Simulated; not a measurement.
All-electron calculation, scalar-relativistic Kohn-Sham, PBE, spin-polarised, spherical densities, point nucleus; open shells are filled with parallel spins first (spin-orbit coupling, left out, can overturn this in heavy ions). Program: a radial shooting solver on a logarithmic mesh with Libxc functionals. Each species is in its NIST ground configuration. Rank K3+, Cs3+, Rb3+, Fr3+ by Delta-SCF ionisation energy (eV), largest first.

Answer. K3+ 60.670, Rb3+ 51.732, Cs3+ 43.743, Fr3+ 40.759.

Cost: 8 timed runs behind this took 0.1 to 0.32 s of wall time each (median 0.19 s), on one thread (processor not recorded).
